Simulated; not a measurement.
Task: Predict a relaxed structure of Ti(OiPr)2Cl2 (C6H14Cl2O2Ti), charge 0, singlet, at PBE-D4/def2-SVP.

Result: 
```xyz
25

Ti   -0.969    0.298   -1.240
O     0.528   -0.620   -1.319
C     1.949   -0.656   -1.260
C     2.453    0.417   -0.293
C     2.499   -0.495   -2.677
H     2.223   -1.664   -0.867
H     2.168    1.426   -0.660
H     3.556    0.374   -0.203
H     2.016    0.276    0.717
H     2.109   -1.292   -3.340
H     2.192    0.486   -3.093
H     3.606   -0.551   -2.675
O    -1.234    0.837    0.413
C    -1.553    0.533    1.766
C    -1.028   -0.860    2.119
C    -3.063    0.674    1.954
H    -1.027    1.294    2.391
H    -1.526   -1.626    1.488
H    -1.231   -1.095    3.183
H     0.066   -0.926    1.950
H    -3.395    1.696    1.687
H    -3.594   -0.047    1.299
H    -3.346    0.476    3.007
Cl   -2.680   -1.025   -1.778
Cl   -0.719    2.072   -2.566
```
Point group C2 (tolerance 0.1 Å). The metal has 4 neighbours: O 1.76 Å, O 1.76 Å, Cl 2.23 Å, Cl 2.23 Å. This is one stationary point.

The PBE-D4/def2-SVP relaxation behind this (25 atoms in its input) took 24 s (wall time) on one NVIDIA H100 GPU, with 2 threads of AMD EPYC 7R13. The host and GPU were shared with other jobs. The program was a development build.
